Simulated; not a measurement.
Values are calculated unless marked as measured or tabulated.
Kinetic energies: the exact non-interacting value of the Kohn-Sham orbitals and orbital-free approximations, as 100 (|E| - |E exact|)/|E exact|, negative where the magnitude is too small. Species: Np14+ [Xe] 4f14 5d10 6s1; Ir4+ [Xe] 4f14 5d5; Og [Rn] 5f14 6d10 7s2 7p6. Level of theory: non-relativistic Kohn-Sham, LDA (Slater exchange, Perdew-Wang correlation), spin-polarised, spherical densities, point nucleus (a radial shooting solver on a logarithmic mesh with Libxc functionals). Every spin shell is full or empty, so the densities are truly spherical. Functionals are evaluated on that one density, not self-consistently.

| functional | Np14+ | Ir4+ | Og |
|---|---|---|---|
| exact (hartree) | 26268.0 | 16792.4 | 46306.8 |
| Thomas-Fermi | -4.39 | -4.70 | -4.08 |
| TF + vW | +29.34 | +31.17 | +26.96 |
| TF + vW/9 | -0.64 | -0.71 | -0.63 |
| TF + vW/5 | +2.36 | +2.48 | +2.13 |
| APBEK | +0.07 | +0.02 | +0.03 |
| Thakkar | -0.80 | -0.79 | -0.89 |
| Pearson | -0.78 | -0.87 | -0.74 |
| LKT | +15.10 | +16.12 | +13.74 |
| DePristo-Kress | -0.18 | -0.22 | -0.22 |

Time and hardware: 3 timed runs behind this needed 0.4 to 0.53 s of wall time each, on one thread (processor not recorded).
